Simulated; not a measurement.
Results at the PBE0-D4/def2-TZVP geometry: size of the dipole moment (PBE/def2-TZVPP) 1.86 D; LUMO energy (PBE0/def2-TZVPP) -0.86 eV; size of the dipole moment (ωB97M-V/def2-TZVPP) 1.84 D.

Each molecule was computed in one conformer, which needn't be the lowest.

(1) Which molecule gave them?
A. `C[SiH2][GeH2][F]`
B. `CC[CH2][AlH][F]`
C. `C=C(O)SC`
D. `O[CH2][GeH2][SiH3]`

Answers

(1) B. The others give `C=C(O)SC`: 1.63, 0.02, 1.62; `O[CH2][GeH2][SiH3]`: 1.77, 0.30, 1.78; `C[SiH2][GeH2][F]`: 2.14, -0.52, 2.29.

Wall-clock time of a run on species here: PBE0-D4/def2-TZVP vibrational analysis, 2.4 min. It ran on 4 threads (processor not recorded). Development build of the program.
